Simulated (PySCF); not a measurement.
PySCF input for Al2(mu-Br)2(OH)4 (Al₂Br₂H₄O₄), SMILES [OH][Al]([OH])[Br].[OH][Al]([OH])[Br] (of the two monomers; the molecule is their bridged dimer), neutral, multiplicity 1, PBE0-D3(BJ)/def2-SVP. Geometry optimised at PBE0-D3(BJ)/def2-SVP. The isomer is the one that the SMILES or the coordinates give; other isomers of the formula were not compared. Other conformers were not sampled.

```python
import numpy as np
from pyscf import gto, scf, dft, df
from pyscf.hessian import thermo

mol = gto.M(
    atom='''
    Al    0.00752189   -1.69294628    0.02060089
    Al   -0.00752189    1.69294627    0.02060088
    Br    1.76326774   -0.00113126   -0.02754725
    O     0.07042948   -2.41546583    1.55193590
    H    -0.10625882   -3.34570741    1.69992466
    O    -0.03564310   -2.63126105   -1.39073563
    H    -0.20734083   -2.36575645   -2.29318473
    Br   -1.76326774    0.00113126   -0.02754724
    O    -0.07042947    2.41546584    1.55193590
    H     0.10625884    3.34570741    1.69992466
    O     0.03564309    2.63126104   -1.39073562
    H     0.20734082    2.36575644   -2.29318473
    ''',
    basis='def2-SVP',
    charge=0,
    spin=0,
    max_memory=1600,
    verbose=3,
)
mf = dft.RKS(mol, xc='pbe0').density_fit(auxbasis='def2-universal-jkfit')
mf.disp = 'd3bj'
mf.grids.level = 3
mf.conv_tol = 1e-11
mf.max_cycle = 100
mf.kernel()

# [left out here: the lines that compute and print the analytic Hessian (its translational invariance restored by hand, since the grid's response is missing), thermochemistry and intensities]
```

It prints:

```
converged SCF energy = -5934.72672229019

WARN: DFTD3 does not support analytical Hessian, using finite difference


WARN: Mole.unit (angstrom) is changed to Bohr

Mode                                 0                   1                   2
Irrep
Freq [cm^-1]                       22.2515             46.6235             62.7458
Reduced mass [au]                   9.3986              2.8208              3.1878
Force const [Dyne/A]                0.0027              0.0036              0.0074
Char temp [K]                      32.0150             67.0809             90.2773
Normal mode                   x     y     z       x     y     z       x     y     z
       0  Al                -0.00  0.00  0.03    0.01  0.01  0.00   -0.01  0.00 -0.00
       1  Al                 0.00 -0.00  0.03   -0.01 -0.01  0.00   -0.01  0.00  0.00
       2  Br                -0.00 -0.00 -0.04    0.01 -0.00 -0.00    0.01  0.00 -0.03
       3   O                -0.01  0.07  0.07    0.12  0.02  0.00   -0.11 -0.00  0.00
       4   H                 0.00  0.07  0.11   -0.15  0.08  0.06    0.20 -0.07 -0.06
       5   O                 0.00 -0.06  0.08   -0.07  0.01  0.00    0.06 -0.01  0.01
       6   H                 0.05 -0.10  0.06   -0.35  0.01  0.05    0.30 -0.01 -0.04
       7  Br                 0.00  0.00 -0.04   -0.01  0.00 -0.00    0.01  0.00  0.03
       8   O                 0.01 -0.07  0.07   -0.12 -0.02  0.00   -0.11 -0.00 -0.00
       9   H                -0.00 -0.07  0.11    0.15 -0.08  0.06    0.20 -0.07  0.06
      10   O                -0.00  0.06  0.08    0.07 -0.01  0.00    0.06 -0.01 -0.01
      11   H                -0.05  0.10  0.06    0.35 -0.01  0.05    0.30 -0.01  0.04
Mode                                 3                   4                   5
Irrep
Freq [cm^-1]                      115.9293            145.7060            151.3107
Reduced mass [au]                  12.2129              1.3273              4.2823
Force const [Dyne/A]                0.0967              0.0166              0.0578
Char temp [K]                     166.7965            209.6385            217.7024
Normal mode                   x     y     z       x     y     z       x     y     z
       0  Al                 0.00 -0.05  0.00   -0.04  0.00  0.01   -0.00  0.00  0.04
       1  Al                -0.00  0.05  0.00    0.04 -0.00  0.01   -0.00  0.00 -0.04
       2  Br                -0.05  0.00 -0.00   -0.00  0.02 -0.00    0.03  0.00  0.01
       3   O                 0.03 -0.08 -0.01   -0.04  0.01  0.01   -0.07 -0.06  0.01
       4   H                 0.06 -0.09 -0.04    0.37 -0.08 -0.06    0.13 -0.11 -0.09
       5   O                -0.03 -0.08  0.02    0.01  0.01 -0.00   -0.08  0.04  0.01
       6   H                 0.01 -0.09  0.01   -0.47 -0.04  0.07   -0.23  0.07  0.05
       7  Br                 0.05 -0.00 -0.00    0.00 -0.02 -0.00    0.03  0.00 -0.01
       8   O                -0.03  0.08 -0.01    0.04 -0.01  0.01   -0.07 -0.06 -0.01
       9   H                -0.06  0.09 -0.04   -0.37  0.08 -0.06    0.13 -0.11  0.09
      10   O                 0.03  0.08  0.02   -0.01 -0.01 -0.00   -0.08  0.04 -0.01
      11   H                -0.01  0.09  0.01    0.47  0.04  0.07   -0.23  0.07 -0.05
Mode                                 6                   7                   8
Irrep
Freq [cm^-1]                      159.0453            171.9811            173.0941
Reduced mass [au]                  10.4824              3.2497              2.2422
Force const [Dyne/A]                0.1562              0.0566              0.0396
Char temp [K]                     228.8308            247.4425            249.0439
Normal mode                   x     y     z       x     y     z       x     y     z
       0  Al                 0.01  0.00  0.06   -0.01  0.01 -0.03   -0.01 -0.00  0.00
       1  Al                 0.01  0.00 -0.06    0.01 -0.01 -0.03   -0.01 -0.00 -0.00
       2  Br                -0.03  0.00 -0.00    0.02  0.02  0.01   -0.01  0.02  0.01
       3   O                 0.04 -0.08  0.02    0.01  0.04 -0.02    0.06 -0.06 -0.03
       4   H                 0.01 -0.08 -0.03    0.27 -0.01 -0.04    0.24 -0.11 -0.12
       5   O                 0.08  0.07  0.01   -0.10 -0.05  0.01   -0.05 -0.05  0.04
       6   H                -0.02  0.12  0.04    0.24 -0.06 -0.06    0.35 -0.05 -0.03
       7  Br                -0.03  0.00  0.00   -0.02 -0.02  0.01   -0.01  0.02 -0.01
       8   O                 0.04 -0.08 -0.02   -0.01 -0.04 -0.02    0.06 -0.06  0.03
       9   H                 0.01 -0.08  0.03   -0.27  0.01 -0.04    0.24 -0.11  0.12
      10   O                 0.08  0.07 -0.01    0.10  0.05  0.01   -0.05 -0.05 -0.04
      11   H                -0.02  0.12 -0.04   -0.24  0.06 -0.06    0.35 -0.05  0.03
Mode                                 9                  10                  11
Irrep
Freq [cm^-1]                      177.8067            182.9283            186.9463
[...]
Freq [cm^-1]                      506.5410            528.0062            570.0754
Reduced mass [au]                   1.2591              1.2356              1.4019
Force const [Dyne/A]                0.1903              0.2030              0.2684
Char temp [K]                     728.7997            759.6834            820.2116
Normal mode                   x     y     z       x     y     z       x     y     z
       0  Al                -0.01  0.02  0.00   -0.00  0.02  0.00   -0.01 -0.01 -0.01
       1  Al                -0.01  0.02 -0.00    0.00 -0.02  0.00   -0.01 -0.01  0.01
       2  Br                 0.00 -0.00 -0.00   -0.00 -0.00  0.00    0.00  0.00 -0.00
       3   O                 0.00  0.01 -0.00    0.00  0.01 -0.01    0.02  0.02  0.08
       4   H                -0.01 -0.01 -0.09   -0.01 -0.01 -0.11   -0.10 -0.08 -0.57
       5   O                 0.01 -0.07 -0.01    0.01 -0.07 -0.00   -0.00  0.00 -0.03
       6   H                -0.05  0.59  0.18   -0.03  0.59  0.18    0.02 -0.06 -0.05
       7  Br                 0.00 -0.00  0.00    0.00  0.00  0.00    0.00  0.00  0.00
       8   O                 0.00  0.01  0.00   -0.00 -0.01 -0.01    0.02  0.02 -0.08
       9   H                -0.01 -0.01  0.09    0.01  0.01 -0.11   -0.10 -0.08  0.57
      10   O                 0.01 -0.07  0.01   -0.01  0.07 -0.00   -0.00  0.00  0.03
      11   H                -0.05  0.59 -0.18    0.03 -0.59  0.18    0.02 -0.06  0.05
Mode                                21                  22                  23
Irrep
Freq [cm^-1]                      572.0745            794.4387            807.7444
Reduced mass [au]                   1.3892              5.7503              6.4311
Force const [Dyne/A]                0.2679              2.1383              2.4722
Char temp [K]                     823.0878           1143.0204           1162.1644
Normal mode                   x     y     z       x     y     z       x     y     z
       0  Al                -0.00 -0.01 -0.01    0.00  0.07  0.00   -0.00 -0.07 -0.00
       1  Al                 0.00  0.01 -0.01    0.00  0.07 -0.00    0.00  0.07 -0.00
       2  Br                 0.00 -0.00  0.00   -0.00 -0.00  0.00    0.00 -0.00  0.00
       3   O                 0.01  0.02  0.08    0.00 -0.05  0.08   -0.00  0.05 -0.08
       4   H                -0.10 -0.08 -0.57    0.02 -0.04  0.20   -0.02  0.04 -0.19
       5   O                -0.00  0.00 -0.03   -0.00 -0.05 -0.09    0.00  0.05  0.09
       6   H                 0.02 -0.06 -0.05    0.00 -0.10 -0.11    0.00  0.09  0.10
       7  Br                -0.00  0.00  0.00   -0.00 -0.00 -0.00   -0.00  0.00  0.00
       8   O                -0.01 -0.02  0.08    0.00 -0.05 -0.08    0.00 -0.05 -0.08
       9   H                 0.10  0.08 -0.57    0.02 -0.04 -0.20    0.02 -0.04 -0.19
      10   O                 0.00 -0.00 -0.03   -0.00 -0.05  0.09   -0.00 -0.05  0.09
      11   H                -0.02  0.06 -0.05    0.00 -0.10  0.11   -0.00 -0.09  0.10
Mode                                24                  25                  26
Irrep
Freq [cm^-1]                      960.3967            964.5494           3986.9011
Reduced mass [au]                   9.1197              8.9836              1.0676
Force const [Dyne/A]                4.9560              4.9243              9.9985
Char temp [K]                    1381.7971           1387.7718           5736.2631
Normal mode                   x     y     z       x     y     z       x     y     z
       0  Al                 0.00 -0.00  0.10    0.00 -0.00  0.10   -0.00 -0.00 -0.00
       1  Al                 0.00 -0.00 -0.10   -0.00  0.00  0.10   -0.00 -0.00  0.00
       2  Br                -0.00 -0.00  0.00   -0.00 -0.00 -0.00   -0.00  0.00  0.00
       3   O                -0.00  0.04 -0.07   -0.00  0.04 -0.07   -0.01 -0.04  0.01
       4   H                -0.01  0.04 -0.11   -0.01  0.04 -0.11    0.12  0.66 -0.12
       5   O                -0.00 -0.04 -0.07   -0.00 -0.04 -0.07    0.00 -0.00  0.00
       6   H                 0.00 -0.09 -0.09    0.00 -0.10 -0.09   -0.00  0.00 -0.00
       7  Br                -0.00 -0.00 -0.00    0.00  0.00 -0.00   -0.00  0.00 -0.00
       8   O                -0.00  0.04  0.07    0.00 -0.04 -0.07   -0.01 -0.04 -0.01
       9   H                -0.01  0.04  0.11    0.01 -0.04 -0.11    0.12  0.66  0.12
      10   O                -0.00 -0.04  0.07    0.00  0.04 -0.07    0.00 -0.00 -0.00
      11   H                 0.00 -0.09  0.09   -0.00  0.10 -0.09   -0.00  0.00  0.00
Mode                                27                  28                  29
Irrep
Freq [cm^-1]                     3987.4429           4014.9372           4016.5090
Reduced mass [au]                   1.0677              1.0685              1.0686
Force const [Dyne/A]               10.0024             10.1481             10.1571
Char temp [K]                    5737.0425           5776.6007           5778.8621
Normal mode                   x     y     z       x     y     z       x     y     z
       0  Al                 0.00  0.00  0.00   -0.00  0.00  0.00    0.00 -0.00 -0.00
       1  Al                -0.00 -0.00  0.00   -0.00  0.00 -0.00   -0.00  0.00 -0.00
       2  Br                -0.00  0.00  0.00   -0.00  0.00  0.00   -0.00  0.00 -0.00
       3   O                 0.01  0.04 -0.01   -0.00 -0.00  0.00    0.00  0.00 -0.00
       4   H                -0.12 -0.66  0.12    0.00  0.00 -0.00   -0.00 -0.02  0.00
       5   O                -0.00  0.00 -0.00   -0.01  0.01 -0.04    0.01 -0.01  0.04
       6   H                 0.00 -0.00  0.02    0.12 -0.18  0.65   -0.12  0.18 -0.65
       7  Br                 0.00 -0.00  0.00   -0.00  0.00 -0.00    0.00 -0.00 -0.00
       8   O                -0.01 -0.04 -0.01   -0.00 -0.00 -0.00   -0.00 -0.00 -0.00
       9   H                 0.12  0.66  0.12    0.00  0.00  0.00    0.00  0.02  0.00
      10   O                 0.00 -0.00 -0.00   -0.01  0.01  0.04   -0.01  0.01  0.04
      11   H                -0.00  0.00  0.02    0.12 -0.18 -0.65    0.12 -0.18 -0.65
temperature 298.1500 [K]
pressure 101325.00 [Pa]
Rotational constants [GHz] 0.77433 0.67178 0.46199
Symmetry number 2
Zero-point energy (ZPE) 0.05682 [Eh]   149192.837 [J/mol]
                           tot       elec      trans        rot        vib
Entropy [J/mol/K]       520.013      0.000    179.101    126.326    214.585
Cv [J/mol/K]            192.110      0.000     12.472     12.472    167.167
Cp [J/mol/K]            200.425      0.000     20.786     12.472    167.167
Internal energy [J/mol]                      3718.434   3718.434 180523.870
Internal energy [Eh]   -5934.65513  -5934.72672
Enthalpy [J/mol]                             6197.391   3718.434 180523.870
Enthalpy [Eh]          -5934.65419
Gibbs free energy [J/mol]                  -47201.587 -33945.781 116545.323
Gibbs free energy [Eh] -5934.71324
mode   freq/cm-1   IR/(km/mol)
   1       22.25         0.075
   2       46.62         6.730
   3       62.75       107.429
   4      115.93         1.468
   5      145.71         0.530
   6      151.31         8.641
   7      159.05        14.706
   8      171.98        14.523
   9      173.09       108.951
  10      177.81         0.741
  11      182.93        13.179
  12      186.95         1.222
  13      202.71       110.021
  14      204.07         8.341
  15      241.58         0.841
  16      292.26       110.208
  17      306.91        38.653
  18      389.58       326.560
  19      506.54       441.161
  20      528.01        50.978
  21      570.08        16.419
  22      572.07       311.431
  23      794.44       235.170
  24      807.74         8.502
  25      960.40        10.900
  26      964.55       193.590
  27     3986.90       228.233
  28     3987.44        43.838
  29     4014.94         8.417
  30     4016.51       210.379
max |gradient| / (hartree/bohr): 6.14807962777767e-05
APT charges: [ 1.761   1.761  -0.5767 -0.898   0.3162 -0.9244  0.3222 -0.5767 -0.898
  0.3162 -0.9244  0.3222]
```

The run converged.

Cost: around 8 core-minutes (rough).
